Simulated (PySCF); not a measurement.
## Steps of a relaxation of [La(COT)(NH2)2]−

[La(COT)(NH2)2]− (singlet; a saddle point, relaxed within its symmetry). PySCF 2.14.0, RKS PBE, La lcecp-1-SVP with ECP46, C def2-SVP, H def2-SVP, N def2-SVP; non-relativistic Hamiltonian with scalar-relativistic core potentials where named; density fitting; no spin-orbit coupling. Origin of the start: template. Columns: position (Å) and force (eV/Å). Energies are counted from the last step; some of the 15 steps are shown. Forces carry noise of the integration grid, about 0.01 to 0.03 eV/Å.

Run from Python with OMP_NUM_THREADS=4. Where DIIS fails, smearing, a level shift and second-order steps follow.
It took 4.2 min on 4 threads of Arm Neoverse V1, on a shared host, from the converged density of the start.

```xyz
23
step 0  E = 0.600 eV
La    0.0000    0.0000   -0.5464     0.00    0.00   -2.48
C     1.8500    0.0000    1.3926     0.08    0.00    1.01
C     1.3081    1.3081    1.3926     0.27   -0.19    0.51
C     0.0000    1.8500    1.3926     0.00    0.13    0.23
C    -1.3081    1.3081    1.3926    -0.27   -0.19    0.51
C    -1.8500    0.0000    1.3926    -0.08    0.00    1.01
C    -1.3081   -1.3081    1.3926    -0.27    0.19    0.51
C     0.0000   -1.8500    1.3926     0.00   -0.13    0.23
C     1.3081   -1.3081    1.3926     0.27    0.19    0.51
H     2.9400    0.0000    1.4426     0.38    0.00   -0.21
H     2.0789    2.0789    1.4426     0.30    0.29   -0.18
H     0.0000    2.9400    1.4426     0.00    0.45   -0.13
H    -2.0789    2.0789    1.4426    -0.30    0.29   -0.18
H    -2.9400    0.0000    1.4426    -0.38    0.00   -0.21
H    -2.0789   -2.0789    1.4426    -0.30   -0.29   -0.18
H     0.0000   -2.9400    1.4426     0.00   -0.45   -0.13
H     2.0789   -2.0789    1.4426     0.30   -0.29   -0.18
N     1.7584    0.0000   -2.1175    -0.31    0.00    0.46
H     2.1983   -0.8300   -2.5106     0.43   -0.20   -0.39
H     2.1983    0.8300   -2.5106     0.43    0.20   -0.39
N    -1.7584    0.0000   -2.1175     0.31    0.00    0.46
H    -2.1983    0.8300   -2.5106    -0.43    0.20   -0.39
H    -2.1983   -0.8300   -2.5106    -0.43   -0.20   -0.39
```

```xyz
23
step 5  E = 0.021 eV
La    0.0000    0.0000   -0.6454     0.00    0.00   -0.40
C     1.8542    0.0000    1.5589    -0.09    0.00   -0.03
C     1.3157    1.3126    1.4938     0.00   -0.03   -0.01
C     0.0000    1.8625    1.4368     0.00    0.02    0.00
C    -1.3157    1.3126    1.4938     0.00   -0.03   -0.01
C    -1.8542    0.0000    1.5589     0.09    0.00   -0.03
C    -1.3157   -1.3126    1.4938     0.00    0.03   -0.01
C     0.0000   -1.8625    1.4368     0.00   -0.02    0.00
C     1.3157   -1.3126    1.4938     0.00    0.03   -0.01
H     2.9516    0.0000    1.4762     0.10    0.00    0.04
H     2.0975    2.0836    1.4004     0.05    0.05    0.03
H     0.0000    2.9610    1.3378     0.00    0.05    0.02
H    -2.0975    2.0836    1.4004    -0.05    0.05    0.03
H    -2.9516    0.0000    1.4762    -0.10    0.00    0.04
H    -2.0975   -2.0836    1.4004    -0.05   -0.05    0.03
H     0.0000   -2.9610    1.3378     0.00   -0.05    0.02
H     2.0975   -2.0836    1.4004     0.05   -0.05    0.03
N     1.8666    0.0000   -2.1662    -0.02    0.00    0.04
H     2.3494   -0.8086   -2.5901    -0.02   -0.02    0.05
H     2.3494    0.8086   -2.5901    -0.02    0.02    0.05
N    -1.8666    0.0000   -2.1662     0.02    0.00    0.04
H    -2.3494    0.8086   -2.5901     0.02    0.02    0.05
H    -2.3494   -0.8086   -2.5901     0.02   -0.02    0.05
```

```xyz
23
step 9  E = 0.003 eV
La    0.0000    0.0000   -0.7005     0.00    0.00    0.04
C     1.8484    0.0000    1.5419     0.02    0.00    0.00
C     1.3151    1.3151    1.4692     0.00    0.00    0.00
C     0.0000    1.8692    1.4044     0.00   -0.01   -0.01
C    -1.3151    1.3151    1.4692     0.00    0.00    0.00
C    -1.8484    0.0000    1.5419    -0.02    0.00    0.00
C    -1.3151   -1.3151    1.4692     0.00    0.00    0.00
C     0.0000   -1.8692    1.4044     0.00    0.01   -0.01
C     1.3151   -1.3151    1.4692     0.00    0.00    0.00
H     2.9518    0.0000    1.5072    -0.01    0.00   -0.01
H     2.1020    2.0878    1.4082    -0.01   -0.01   -0.01
H     0.0000    2.9706    1.3219     0.00   -0.01    0.00
H    -2.1020    2.0878    1.4082     0.01   -0.01   -0.01
H    -2.9518    0.0000    1.5072     0.01    0.00   -0.01
H    -2.1020   -2.0878    1.4082     0.01    0.01   -0.01
H     0.0000   -2.9706    1.3219     0.00    0.01    0.00
H     2.1020   -2.0878    1.4082    -0.01    0.01   -0.01
N     1.8711    0.0000   -2.1838     0.03    0.00    0.01
H     2.4018   -0.8129   -2.5337     0.01    0.00    0.01
H     2.4018    0.8129   -2.5337     0.01    0.00    0.01
N    -1.8711    0.0000   -2.1838    -0.03    0.00    0.01
H    -2.4018    0.8129   -2.5337    -0.01    0.00    0.01
H    -2.4018   -0.8129   -2.5337    -0.01    0.00    0.01
```

Task: Where does the relaxation end?

Result: It converges at step 14 in C2v:
```xyz
23
step 14  E = 0
La    0.0000    0.0000   -0.7058
C     1.8506    0.0000    1.5278
C     1.3155    1.3140    1.4563
C     0.0000    1.8666    1.3930
C    -1.3155    1.3140    1.4563
C    -1.8506    0.0000    1.5278
C    -1.3155   -1.3140    1.4563
C     0.0000   -1.8666    1.3930
C     1.3155   -1.3140    1.4563
H     2.9531    0.0000    1.4824
H     2.1006    2.0874    1.3888
H     0.0000    2.9678    1.3100
H    -2.1006    2.0874    1.3888
H    -2.9531    0.0000    1.4824
H    -2.1006   -2.0874    1.3888
H     0.0000   -2.9678    1.3100
H     2.1006   -2.0874    1.3888
N     1.8972    0.0000   -2.1620
H     2.4482   -0.8128   -2.4798
H     2.4482    0.8128   -2.4798
N    -1.8972    0.0000   -2.1620
H    -2.4482    0.8128   -2.4798
H    -2.4482   -0.8128   -2.4798
```

Task: How did the contacts change?

Result: 
```
      contact  start (Å)  end (Å)
 La1–C3 (COT)      2.680    2.852
La1–N18 (NH2)      2.358    2.392
La1–N21 (NH2)      2.358    2.392
 La1–C4 (COT)      2.680    2.809
```
